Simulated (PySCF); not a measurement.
Bonds: Al1-O2, Al1-O4, Al1-N6, O2-C3, O4-C5, N6-Si7. C3 carries H8, H9, H10; C5 carries H11, H12, H13; N6 carries H14; Si7 carries H15, H16, H17.

[PySCF 2.14.0 with density-fitted response routines: σ from GIAO-B3LYP/pcSseg-1 (pcSseg-2 on Al); structure optimised with PBE0-D3(BJ)/def2-SVP; isolated molecule; no relativistic terms; rapidly exchanging positions averaged; single conformer]

Scale: ¹³C, ¹H, ²⁹Si against TMS; [Al(H2O)6]3+ for ²⁷Al; ¹⁷O vs H2O; ¹⁵N against NH3 (reference shieldings calculated alike).

```json
{"atoms": "H15/H16/H17", "nucleus": "¹H", "count": "3", "δ (ppm)": "?"}
{"atoms": "N6", "nucleus": "¹⁵N", "count": "1", "δ (ppm)": "2.1"}
{"atoms": "H14", "nucleus": "¹H", "count": "1", "δ (ppm)": "-0.76"}
{"atoms": "H8/H9/H10/H11/H12/H13", "nucleus": "¹H", "count": "6", "δ (ppm)": "3.91"}
{"atoms": "O2/O4", "nucleus": "¹⁷O", "count": "2", "δ (ppm)": "3.7"}
{"atoms": "Si7", "nucleus": "²⁹Si", "count": "1", "δ (ppm)": "-57.1"}
{"atoms": "Al1", "nucleus": "²⁷Al", "count": "1", "δ (ppm)": "?"}
{"atoms": "C3/C5", "nucleus": "¹³C", "count": "2", "δ (ppm)": "54.9"}
```

Problem. Estimate the values marked ?.

Solution. 
- H15/H16/H17: 4.70 ppm, hydrogen on a silicon bonded to N
- Al1: 109.5 ppm, aluminium bonded to N, 2 O

OH/NH shifts are gas-phase values; hydrogen bonding in solution moves them, usually downfield. Shifts are as computed, not scaled to solution data. Of 1309 compounds with measured shifts, 239 miss one by over three times the rms of a fit or turn the order of signals round; such compounds aren't used in these exercises. Experimental scales use liquid or dissolved standards, which lie at an offset from isolated NH3 (liquid NH3: subtract about 20 ppm) and H2O (liquid H2O: subtract about 36 ppm).

Time and hardware: the B3LYP/pcSseg-1 Al:pcSseg-2 NMR shielding run behind this (17 atoms in its input) took 63 s of wall time on one thread of Intel Xeon at 2.5 GHz, with a peak memory of 1.2 GiB. The host was shared with other jobs, which can slow a run.
